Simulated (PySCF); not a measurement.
## Spinor energies of Lr⁶²⁺ (lawrencium, charge +62)

Start: [Kr] 4d5; 4d3/2 filled at m_j = -3/2, -1/2, +1/2, +3/2; 4d5/2 filled at m_j = +5/2. Calculated with PySCF 2.14 in an uncontracted even-tempered set (16 s from 11 bohr⁻², ratio 2.8; 14 p from 15 bohr⁻², ratio 2.8; 9 d from 15 bohr⁻², ratio 2.8; 3 f from 57 bohr⁻², ratio 3): generalised Hartree-Fock with the X2C-1e Hamiltonian and a Gaussian nucleus; one run each with spin-orbit coupling (SO) switched off, then screened by Boettger's factors.

```json
{"spinor shell": "1s1/2", "electrons": "2", "ε, spin-free (eV)": "-157715.7", "ε, screened SO (eV)": "-157538.2", "weight of nominal j (screened SO)": "1.000", "rms radius, screened SO (bohr)": "0.0127"}
{"spinor shell": "2s1/2", "electrons": "2", "ε, spin-free (eV)": "-33977.5", "ε, screened SO (eV)": "-33915.7", "weight of nominal j (screened SO)": "1.000", "rms radius, screened SO (bohr)": "0.0517"}
{"spinor shell": "2p1/2", "electrons": "2", "ε, spin-free (eV)": "-27783.2", "ε, screened SO (eV)": "-32944.6", "weight of nominal j (screened SO)": "1.000", "rms radius, screened SO (bohr)": "0.0427"}
{"spinor shell": "2p3/2", "electrons": "4", "ε, spin-free (eV)": "-27783.2", "ε, screened SO (eV)": "-26115.9", "weight of nominal j (screened SO)": "1.000", "rms radius, screened SO (bohr)": "0.0538"}
{"spinor shell": "3s1/2", "electrons": "2", "ε, spin-free (eV)": "-11555.3", "ε, screened SO (eV)": "-11531.5", "weight of nominal j (screened SO)": "1.000", "rms radius, screened SO (bohr)": "0.131"}
{"spinor shell": "3p1/2", "electrons": "2", "ε, spin-free (eV)": "-9839.4", "ε, screened SO (eV)": "-11094.5", "weight of nominal j (screened SO)": "1.000", "rms radius, screened SO (bohr)": "0.124"}
{"spinor shell": "3p3/2", "electrons": "4", "ε, spin-free (eV)": "-9839.4", "ε, screened SO (eV)": "-9411.1", "weight of nominal j (screened SO)": "1.000", "rms radius, screened SO (bohr)": "0.145"}
{"spinor shell": "3d3/2", "electrons": "4", "ε, spin-free (eV)": "-8590.0", "ε, screened SO (eV)": "-8775.5", "weight of nominal j (screened SO)": "1.000", "rms radius, screened SO (bohr)": "0.124"}
{"spinor shell": "3d5/2", "electrons": "6", "ε, spin-free (eV)": "-8590.0", "ε, screened SO (eV)": "-8447.3", "weight of nominal j (screened SO)": "1.000", "rms radius, screened SO (bohr)": "0.129"}
{"spinor shell": "4s1/2", "electrons": "2", "ε, spin-free (eV)": "-5312.4", "ε, screened SO (eV)": "-5303.2", "weight of nominal j (screened SO)": "1.000", "rms radius, screened SO (bohr)": "0.273"}
{"spinor shell": "4p1/2", "electrons": "2", "ε, spin-free (eV)": "-4692.9", "ε, screened SO (eV)": "-5121.0", "weight of nominal j (screened SO)": "1.000", "rms radius, screened SO (bohr)": "0.269"}
{"spinor shell": "4p3/2", "electrons": "4", "ε, spin-free (eV)": "-4692.9", "ε, screened SO (eV)": "-4542.9", "weight of nominal j (screened SO)": "1.000", "rms radius, screened SO (bohr)": "0.301"}
{"spinor shell": "4d3/2", "electrons": "4", "ε, spin-free (eV)": "-4225.1", "ε, screened SO (eV)": "-4274.7", "weight of nominal j (screened SO)": "0.999", "rms radius, screened SO (bohr)": "0.285"}
{"spinor shell": "4d5/2", "electrons": "1", "ε, spin-free (eV)": "-4225.1", "ε, screened SO (eV)": "-4164.6", "weight of nominal j (screened SO)": "1.000", "rms radius, screened SO (bohr)": "0.293"}
```

```csv
quantity,spin-free,screened SO
E (hartree),-34336.63781,-34535.97386
M_J,5/2,5/2
⟨J²⟩,8.750,8.751
⟨L²⟩,0.000,7.541
⟨S²⟩,8.750,2.855
```

Each row is a mean over spinors that exchange with the open shell spreads, by up to 22.774 eV (4p3/2).

Breit and QED terms are absent; they matter most for the inner s and p1/2 levels.

Densities and radii are taken from the X2C orbitals without a picture-change correction, which distorts them close to the nucleus.

Without spin-orbit coupling the j labels of p, d and f shells carry no meaning; the spin-free column gives the mean over the occupied spinors of each nl shell.

Timing: of two timed runs behind this, the shorter needed 7.1 s of wall time and the longer 17 s, on one thread of AMD EPYC 7R13. The hosts were shared, so the times are rough. Work shared with other runs, such as the integrals, isn't counted.
